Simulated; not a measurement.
C2H3FGeOS, SMILES `FC(=C=S)[O][GeH3]`, relaxed with RKS PBE0-D4/def2-TZVP from a PBE-D4/def2-SVP geometry. The force threshold is 0.005 eV/Å; the program also tests the step.

Total charge 0; spin multiplicity 1.

Start:

```xyz
9

F     1.772    0.998    1.765
C     0.944    0.295    0.974
C     0.791   -1.021    1.158
S     0.579   -2.576    1.349
O     0.356    1.069    0.050
Ge   -0.898    0.406   -1.121
H    -0.211   -0.688   -1.971
H    -2.071   -0.151   -0.280
H    -1.261    1.669   -1.925
```

```csv
step,energy (eV),largest force (eV/Å),largest move (Å)
1,-74223.5290,0.823,0.000
2,-74223.5765,0.382,0.035
3,-74223.5825,0.056,0.011
4,-74223.5826,0.018,0.004
5,-74223.5826,0.022,0.005
6 (rejected),-74223.5826,0.049,0.018
7,-74223.5827,0.016,0.009
8,-74223.5828,0.006,0.015
9 (rejected),-74223.5824,0.233,0.112
10,-74223.5828,0.013,0.009
11,-74223.5830,0.118,0.074
15,-74223.5851,0.087,0.083
19,-74223.5876,0.125,0.073
23,-74223.5914,0.175,0.048
27,-74223.5964,0.114,0.075
31,-74223.6005,0.095,0.035
35,-74223.6042,0.041,0.014
39,-74223.6058,0.055,0.004
43,-74223.6063,0.032,0.041
47,-74223.6066,0.013,0.009
51,-74223.6070,0.016,0.025
55,-74223.6073,0.007,0.008
59,-74223.6076,0.028,0.009
63,-74223.6077,0.009,0.006
67,-74223.6078,0.009,0.007
68,-74223.6078,0.003,0.007
```

End:

```xyz
9

F     0.045    0.404    2.016
C     0.693   -0.084    0.943
C     1.384   -1.198    1.057
S     2.237   -2.491    1.173
O     0.588    0.643   -0.155
Ge   -0.976    0.672   -1.090
H    -1.429   -0.786   -1.222
H    -1.978    1.527   -0.306
H    -0.564    1.312   -2.415
```

Run time 5.3 min (4 threads of a server CPU on a shared host); peak host memory 0.76 GiB.

Hardware used for the timed runs behind this: 4 threads of Arm Neoverse V2. The machines were shared with other jobs. The program was a development build.
